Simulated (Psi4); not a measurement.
C4H10BO2 (SMILES CCO[B]OCC), doublet, at a GFN2-xTB geometry.

The Psi4 input:
```
memory 2 GB

molecule mol {
0 2
C     3.042965    0.208873   -0.768064
C     2.324881   -0.743452    0.183543
O     1.103180   -0.220898    0.638197
B    -0.005917   -0.033382   -0.124088
O    -1.047151    0.537008    0.536839
C    -2.316504    0.790713   -0.007864
C    -3.093262   -0.492640   -0.286747
H     2.430966    0.376101   -1.652017
H     3.213553    1.164657   -0.279293
H     3.998297   -0.213333   -1.067754
H     2.936895   -0.913446    1.076355
H     2.161296   -1.709810   -0.314931
H    -2.850756    1.399426    0.730117
H    -2.220917    1.373435   -0.935433
H    -2.558304   -1.094523   -1.018483
H    -3.196935   -1.070903    0.627794
H    -4.081226   -0.254540   -0.671411
}

set {
  basis 3-21g
  reference uks
}

energy('blyp')
print_variables()
```

### Question
Estimate the nuclear repulsion energy that BLYP/3-21G run with Psi4 1.11 returns for this input.

### Answer
287.4969 Eh

### Question
Predict the <S^2> from BLYP/3-21G.

### Answer
0.751

### Question
Estimate the number of basis functions that BLYP/3-21G returns for this input.

### Answer
83

### Question
Predict the dipole moment from BLYP/3-21G.

### Answer
1.08 D

These values belong to the state on which the SCF converged, which isn't shown to be the lowest.
